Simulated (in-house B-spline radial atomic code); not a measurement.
Og⁶⁺. Computed with a B-spline radial atomic code. Model: all-electron spherical atom, spin shells full or empty, radial basis limit, no spin-orbit coupling, Breit or QED, empty-state partial waves extrapolated as (l+1/2)^-4, RPA, G0W0 and static COHSEX of the highest shell as one setting changes (uncorrelated shells keep exact exchange).

Configuration taken from the isoelectronic series.

Without the two-electron picture change, core correlation of heavy ions comes too large.

Given: element Og; charge 6; filled core Rn; hamiltonian one-electron scalar X2C; mean-field start PBE; highest l of empty states 9; nuclear rms radius 6.1352 fm; highest mean-field shell 7s.

Shell: 5f 7 7, 6d 5 5, 7s 1 1 (electrons up and down).

```tsv
natural log step of frequency grid	RPA correlation energy (hartree)	G0W0 level (eV)	G0W0 minus most complete (meV)	RPA minus most complete (millihartree)	linearised minus solved G0W0 (meV)
0.25	-11.366	-94.537	0	0	2.2
0.4	-11.366	-94.537	0	0	2.2
0.6	?	?	?	?	?
0.9	-11.366	-94.537	0	-0.1	2.2
1.3	-11.365	-94.538	-1.8	0.4	2.5
1.8	?	?	?	?	?
2.5	-11.377	-94.488	48.7	-11.3	3.7
3.5	-11.453	-94.529	7.2	-87.3	13.7
```

What follows for natural log step of frequency grid = 0.6?

RPA correlation energy -11.366 hartree; G0W0 level -94.537 eV; G0W0 minus most complete 0 meV; RPA minus most complete 0 millihartree; linearised minus solved G0W0 2.2 meV.

What follows for natural log step of frequency grid = 1.8?

RPA correlation energy -11.344 hartree; G0W0 level -94.516 eV; G0W0 minus most complete 20.2 meV; RPA minus most complete 21.4 millihartree; linearised minus solved G0W0 2.8 meV.

Timing: 8 timed runs behind this took 4 to 18 s of wall time each (median 6.2 s), on one thread of Arm Neoverse N1. The hosts were shared with other jobs.
